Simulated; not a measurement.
All-electron atom: Es in [Hg] 5f11 6p5 7s2 6d1 (not the ground configuration). Method: Dirac Kohn-Sham, PBEsol, spin-unpolarised, spherical densities, point nucleus; open shells fill j = l - 1/2 first; computed with a radial shooting solver on a logarithmic mesh with Libxc functionals.

Unscreened Slater integrals over Kohn-Sham orbitals (cm^-1). Large and small components are both included. Empty in this configuration: 7p1/2.

F0(6d3/2,6d3/2): 65048
F2(6d3/2,6d3/2): 31991
F0(6d3/2,7s1/2): 57786
G2(6d3/2,7s1/2): 23700
F0(6d3/2,5f7/2): 85078
F2(6d3/2,5f7/2): 24146
G3(6d3/2,5f7/2): 10230
G5(6d3/2,5f7/2): 7533.0
F0(6d3/2,5f5/2): 85464
F2(6d3/2,5f5/2): 23405
G1(6d3/2,5f5/2): 13030
G3(6d3/2,5f5/2): 9397.4
F0(6d3/2,7p1/2): 46863
G1(6d3/2,7p1/2): 18533
F0(7s1/2,7s1/2): 53776
F0(7s1/2,5f7/2): 68524
G3(7s1/2,5f7/2): 3748.8
F0(7s1/2,5f5/2): 68725
G3(7s1/2,5f5/2): 3425.7
F0(7s1/2,7p1/2): 45080
G1(7s1/2,7p1/2): 27586
F0(5f7/2,5f7/2): 172860
F2(5f7/2,5f7/2): 84256
F4(5f7/2,5f7/2): 54591
F6(5f7/2,5f7/2): 39945
F0(5f7/2,5f5/2): 175940
F2(5f7/2,5f5/2): 85926
F4(5f7/2,5f5/2): 55736
G2(5f7/2,5f5/2): 85785
G4(5f7/2,5f5/2): 55663
G6(5f7/2,5f5/2): 40756
F0(5f7/2,7p1/2): 51999
G4(5f7/2,7p1/2): 1643.4
F0(5f5/2,5f5/2): 179150
F2(5f5/2,5f5/2): 87760
F4(5f5/2,5f5/2): 57011
F0(5f5/2,7p1/2): 52093
G2(5f5/2,7p1/2): 1739.3
F0(7p1/2,7p1/2): 39806

Run time: the run behind this needed 0.28 s of wall time on one thread (processor not recorded).
